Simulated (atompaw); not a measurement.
Scattering properties, PAW (atompaw) potential for P

```
Element                 : phosphorus
Generator               : atompaw 4.2.0.5
Type                    : PAW
Functional              : PBE
Relativity              : scalar-relativistic
Frozen core             : [Ne]
Valence charge          : 5
Reference configuration : 3s1.75 3p3.25
Partial waves           : 3s (bound): rc 1.55 bohr; 3s channel at -0.45 Ry: rc 1.50 bohr; 3p (bound): rc 1.55 bohr; 3p channel at 2.35 Ry: rc 1.55 bohr; 3d channel at 0.3 Ry: rc 1.55 bohr; 3d channel at 1.05 Ry: rc 1.20 bohr
Local potential         : ultrasoft scheme with l = 3 at 0 Ry, radius 1.30 bohr
Core correction         : smooth core density matched at 1.15 bohr
Augmentation charge     : gaussian compensation charge, radius 1.35 bohr; PAW radius 1.55 bohr; waves and projectors: custom rrkj gramschmidtortho
```

The phase is arctan(r·u′/u) with u = r·R(r), unwrapped; energies in Ry, scanned from -3 to 5 Ry. A pole is an energy at which the radial function vanishes at the test radius. The pseudo phase is shifted by a multiple of π to meet the all-electron one at the reference energy, and phase errors are pseudo minus all-electron; the curves can meet again beyond the range given. Levels narrower than the energy grid can be missing from the lists of poles.

Problem. For each channel, where are the poles, and over which energies does the pseudopotential scatter like the atom?

Solution.

| channel | radius (bohr) | reference energy (Ry) | poles, all-electron | poles, pseudo | unbroken range about the reference energy with phases within 0.05 rad | phase error 1 Ry above the reference energy (rad) |
| --- | --- | --- | --- | --- | --- | --- |
| s | 1.56 | -1.04 | 4.90 | 4.84 | the whole range | -0.000 |
| p | 1.56 | -0.42 | none | none | the whole range | -0.000 |
| d | 1.56 | 0.30 | none | none | the whole range | -0.000 |

Phases in the s channel:

| E (Ry) | all-electron | pseudo |
| --- | --- | --- |
| -3.00 | 0.963 | 0.962 |
| -2.76 | 0.912 | 0.912 |
| -2.52 | 0.851 | 0.851 |
| -2.28 | 0.777 | 0.777 |
| -2.04 | 0.686 | 0.686 |
| -1.80 | 0.573 | 0.573 |
| -1.56 | 0.434 | 0.434 |
| -1.32 | 0.265 | 0.265 |
| -1.08 | 0.068 | 0.068 |
| -0.84 | -0.147 | -0.147 |
| -0.60 | -0.361 | -0.361 |
| -0.36 | -0.558 | -0.558 |
| -0.12 | -0.726 | -0.726 |
| 0.12 | -0.865 | -0.865 |
| 0.36 | -0.977 | -0.977 |
| 0.60 | -1.068 | -1.068 |
| 0.84 | -1.143 | -1.143 |
| 1.08 | -1.204 | -1.204 |
| 1.32 | -1.255 | -1.255 |
| 1.56 | -1.298 | -1.298 |
| 1.80 | -1.335 | -1.335 |
| 2.04 | -1.366 | -1.367 |
| 2.28 | -1.394 | -1.395 |
| 2.52 | -1.419 | -1.419 |
| 2.76 | -1.441 | -1.442 |
| 3.00 | -1.461 | -1.461 |
| 3.24 | -1.478 | -1.479 |
| 3.48 | -1.495 | -1.496 |
| 3.72 | -1.510 | -1.511 |
| 3.96 | -1.524 | -1.525 |
| 4.20 | -1.537 | -1.539 |
| 4.44 | -1.549 | -1.551 |
| 4.68 | -1.561 | -1.563 |
| 4.92 | -1.572 | -1.574 |

The atompaw run behind this took 2.3 s of wall time on one thread (processor not recorded).
